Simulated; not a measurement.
Results of a calculation; reference values are marked as such.
Minus the highest occupied eigenvalue (eV) across the periodic table, ions of charge +4 in their NIST ground configurations, period by period with the f blocks last; some elements are not shown. Code: a radial shooting solver on a logarithmic mesh with Libxc functionals. Model: scalar-relativistic Kohn-Sham, PBEsol, spin-unpolarised, spherical densities, finite nucleus; Fermi nuclear charge, rms radius of each element as measured or else 0.836 A^(1/3) + 0.57 fm.

C 356.18  N 87.223  O 102.38  F 99.034  Ne 108.96
Mg 128.63  Al 138.47  Si 148.35  P 58.299  S 65.853  Cl 59.483  Ar 65.443
K 71.374  Ca 77.315  Sc 83.287  Ti 89.303  V 55.144  Cr 57.959  Mn 60.686  Fe 63.335  Co 65.916  Ni 68.436  Cu 70.900  Zn 73.313  Ga 75.679  Ge 78.002  As 56.875  Se 61.749  Br 52.333  Kr 56.474
Rb 60.563  Sr 64.631  Zr 72.783  Nb 43.377  Mo 46.273  Tc 49.093  Ru 51.854  Rh 54.566  Pd 57.240  Ag 59.881  Cd 62.495  In 65.086  Sn 67.659  Sb 49.768  Te 53.313  I 44.732  Xe 47.883
Cs 50.970  Ba 54.023  Lu 57.624  Hf 57.982  Ta 41.139  W 43.518  Re 45.870  Os 48.193  Ir 50.489  Pt 52.762  Au 55.016  Hg 57.253  Tl 59.477  Pb 61.691  Bi 50.950  Po 53.923  At 42.108  Rn 44.805
Fr 47.434  Ra 50.017  Lr 55.189  Rf 56.315  Db 38.106  Sg 40.209  Bh 42.276  Hs 44.310
La 57.059  Ce 60.089  Pr 48.610  Nd 49.825  Pm 50.924  Sm 51.921  Eu 52.827  Gd 53.651  Tb 54.401  Dy 55.083  Ho 55.702  Er 56.262  Tm 56.767  Yb 57.220
Ac 52.570  Th 55.106  Pa 38.034  U 39.837  Np 41.540  Pu 43.159  Am 44.705  Cm 46.187  Bk 47.611  Cf 48.984  Es 50.308  Fm 51.589  Md 52.827  No 54.026

Time and hardware: 101 timed runs behind this needed 0.04 to 4.7 s of wall time each (median 0.15 s), on one thread (processor not recorded).
